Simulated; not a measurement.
Reactions of `CO[Si](O)(Cl)Cl`.

Computed with an electronic-structure code on PBE0-D4/def2-TZVP structures; ΔE is electronic, products minus reactants. CBS: MP2 limit from def2 TZ/QZ plus the TZ coupled-cluster correction, frozen cores. Double bonds are as drawn, so ΔE can hold a change between cis and trans. DFT in def2-TZVPP. Elements past krypton have def2 core potentials. For Br, Ga, Sn outer-core shells are correlated without core-valence functions, which leaves a few kJ/mol of doubt a bond. Scalar relativity is left out up to krypton. One conformer a species, not always the lowest.

```
                                                                                        reaction  MP2/CBS(def2) (kcal/mol)  ωB97X-V (kcal/mol)  PBE0-D4 (kcal/mol)  B2PLYP (kcal/mol)
            `CO[Si](O)(Cl)Cl` + `[CH3][SnH2][AlH2]` → `CO[SiH](Cl)Cl` + `[CH3][SnH]([OH])[AlH2]`                      20.1                21.1                21.8               20.4
                          `CO[Si](O)(Cl)Cl` + `C[S][Zn][SH]` → `C[S][Zn][S]C` + `O[Si](O)(Cl)Cl`                      -7.6                -4.7                -6.2               -5.6
                     `CO[Si](O)(Cl)Cl` + `O[SiH2]/C=C/Cl` → `O[SiH2][Si](O)(Cl)Cl` + `CO/C=C/Cl`                      50.4                44.5                41.8               46.3
   `CO[Si](O)(Cl)Cl` + `[OH][Ga]([Br])[O][SiH3]` → `O[Si](Cl)(Cl)O[SiH3]` + `C[O][Ga]([OH])[Br]`                       0.4                 0.6                 0.3                0.3
                                     `CO[Si](O)(Cl)Cl` + `O=C=CF` → `CO[Si](F)(Cl)Cl` + `O=C=CO`                     -14.3               -13.0               -13.0              -13.6
   `CO[Si](O)(Cl)Cl` + `[SiH3][O][Al]([Cl])[Br]` → `CO[Si](O)(Cl)Br` + `[SiH3][O][Al]([Cl])[Cl]`                       1.0                 1.4                 1.3                1.4
                             `CO[Si](O)(Cl)Cl` + `O[SiH2]CBS` → `O[SiH2]C[Si](O)(Cl)Cl` + `COBS`                      -5.8                -6.6                -7.1               -6.2
`CO[Si](O)(Cl)Cl` + `C[N](C)[Sn]([F])([F])[F]` → `CO[Si](Cl)(Cl)N(C)C` + `[OH][Sn]([F])([F])[F]`                       7.4                 6.6                 6.5                7.8
```

Task: Give the CCSD(T)/CBS values in the same order. (An estimate is asked.)

Result: The calculation gave: 20.4, -6.1, 47.6, 0.3, -13.8, 1.2, -5.9, 7.6 kcal/mol.

Largest T1 diagnostic: 0.016, for `O=C=CF`.

Wall times of runs on species here (5 to 17 atoms): PBE0-D4/def2-TZVPP single point (25 runs), 0.95 to 11 s each on 2 to 4 threads, plus one NVIDIA H100 GPU for 8 of the runs; wB97X-V/def2-TZVPP single point (25 runs), 2.1 to 21 s each on 2 to 4 threads, plus one NVIDIA H100 GPU for 8 of the runs; CCSD(T)/def2-TZVPP single point (23 runs), 2.5 s to 3.7 min each on 2 to 4 threads, plus one NVIDIA H100 GPU for 10 of the runs; PBE0-D4/def2-TZVP vibrational analysis (15 runs), 25 s to 9.2 min each on 2 to 4 threads, plus one NVIDIA H100 GPU for 5 of the runs. They ran on various AMD EPYC, Arm Neoverse and Intel Xeon processors (where recorded). Some hosts and some GPUs were shared, and the program was a development build.
